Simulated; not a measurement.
The numbers below are computed, except where a source is named.
Ionisation ladder of nobelium, from No XC to No XCVII. Each ion is in the ground configuration listed by NIST, and IE = E(next ion) - E(this ion). Level of theory: scalar-relativistic Kohn-Sham, r2SCAN, spin-polarised, spherical densities, finite nucleus; open shells are filled with parallel spins first (spin-orbit coupling, left out, can overturn this in heavy ions); meta-GGA in the generalised Kohn-Sham scheme; Fermi nuclear charge, rms radius 5.9 fm (estimated from 0.836 A^(1/3) + 0.57 fm) (a radial shooting solver on a logarithmic mesh with Libxc functionals).

No XC: configuration [Ne] 3s2 3p1; E (hartree) -24776.4599; IE, Delta-SCF (eV) 13814.1; <r> HOMO (bohr) 0.122; IE, NIST (eV) 15200; kind theory; error (eV) -1385.9
No XCI: configuration [Ne] 3s2; E (hartree) -24268.8016; IE, Delta-SCF (eV) 15682.4; <r> HOMO (bohr) 0.118; IE, NIST (eV) 15600; kind theory; error (eV) +82.4
No XCII: configuration [Ne] 3s1; E (hartree) -23692.4852; IE, Delta-SCF (eV) 15890.9; <r> HOMO (bohr) 0.118; IE, NIST (eV) 15800; kind theory; error (eV) +90.9
No XCIII: configuration [Ne]; E (hartree) -23108.5060; IE, Delta-SCF (eV) 33323; <r> HOMO (bohr) 0.0461; IE, NIST (eV) 31700; kind theory; error (eV) +1623.1
No XCIV: configuration [He] 2s2 2p5; E (hartree) -21883.9043; IE, Delta-SCF (eV) 33800; <r> HOMO (bohr) 0.0459; IE, NIST (eV) 32200; kind theory; error (eV) +1599.7
No XCV: configuration [He] 2s2 2p4; E (hartree) -20641.7889; IE, Delta-SCF (eV) 34262; <r> HOMO (bohr) 0.0457; IE, NIST (eV) 32700; kind theory; error (eV) +1562.4
No XCVI: configuration [He] 2s2 2p3; E (hartree) -19382.6691; IE, Delta-SCF (eV) 34944; <r> HOMO (bohr) 0.0454; IE, NIST (eV) 33200; kind theory; error (eV) +1744.0
No XCVII: configuration [He] 2s2 2p2; E (hartree) -18098.5022; IE, Delta-SCF (eV) 35431; <r> HOMO (bohr) 0.0452; IE, NIST (eV) 40500; kind theory; error (eV) -5068.5

Reference values: NIST Atomic Spectra Database (exp. = measured, semi-emp. = semi-empirical, theory = theoretical value adopted there). The ionisation energy per charge of the ion left behind rises most, in proportion, at No XCIII ([Ne]), from 172.73 to 358.31 eV. Open shells are spherical and high-spin; term and fine-structure splittings are not resolved. Spin-orbit splitting is averaged out at the scalar-relativistic level.

Cost: 9 timed runs behind this took 0.08 to 4.7 s of wall time each (median 0.1 s), on one thread (processor not recorded).
